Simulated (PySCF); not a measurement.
**29Si chemical shifts**

Theoretical values (PySCF 2.14.0 with density-fitted response routines): NMR shieldings at PBE0/pcSseg-1/GIAO, GFN2-xTB geometry. Isolated molecule, averaged over atoms made equivalent by symmetry, fast rotation or ring inversion, relativity neglected, a single conformation.

Shieldings were converted by a linear fit to measured shifts: 29Si (scatter 8.9 ppm rms, 25.8 ppm with the 6 outliers that the fit left out vs TMS, solution or neat liquid). Occasional misses reach two or three times the rms, and more in compound classes unlike the fitted ones.

(1) Give the 29Si shifts of `C=C1[Si@@H](O)C([SiH3])=C[S@]1=O`, `N#C[Si@H](N)NC[SiH3]`, `O=C=C(C=O)[C@@H]([SiH3])O[SiH3]`.

(2) Order these by 29Si shift, lowest first.
A. Fc1cpc([SiH3])o1
B. C/C=C(\[SiH2]F)C(F)(F)F
C. C/C=C(/CF)[Si](F)(F)F

## Answers

(1) 
```csv
compound,environment,δ (ppm)
[CH2:1]=[C:2]1[Si@@H:3]([OH:4])[C:5]([SiH3:6])=[CH:7][S@:8]1=[O:9],"Si3: silicon bonded to 2 C, O, H, in a 5-membered ring",-24.1
[CH2:1]=[C:2]1[Si@@H:3]([OH:4])[C:5]([SiH3:6])=[CH:7][S@:8]1=[O:9],"Si6: silicon bonded to C, 3 H",-67.0
[N:1]#[C:2][Si@H:3]([NH2:4])[NH:5][CH2:6][SiH3:7],"Si3: silicon bonded to C, 2 N, H",-50.5
[N:1]#[C:2][Si@H:3]([NH2:4])[NH:5][CH2:6][SiH3:7],"Si7: silicon bonded to C, 3 H",-63.6
[O:1]=[C:2]=[C:3]([CH:4]=[O:5])[C@@H:6]([SiH3:7])[O:8][SiH3:9],"Si9: silicon bonded to O, 3 H",-35.8
[O:1]=[C:2]=[C:3]([CH:4]=[O:5])[C@@H:6]([SiH3:7])[O:8][SiH3:9],"Si7: silicon bonded to C, 3 H",-62.7
```

(2) A (-71.1 ppm, silicon bonded to C, 3 H), C (-60.2 ppm, silicon bonded to C, 3 F), B (-13.5 ppm, silicon bonded to C, F, 2 H).

Timing: 6 timed runs behind this (PBE0/pcSseg-1 NMR shielding; inputs of 11 to 17 atoms) took 48 to 65 s of wall time each (median 55 s), on one thread of various Arm Neoverse processors (where recorded). Some hosts were shared with other jobs.
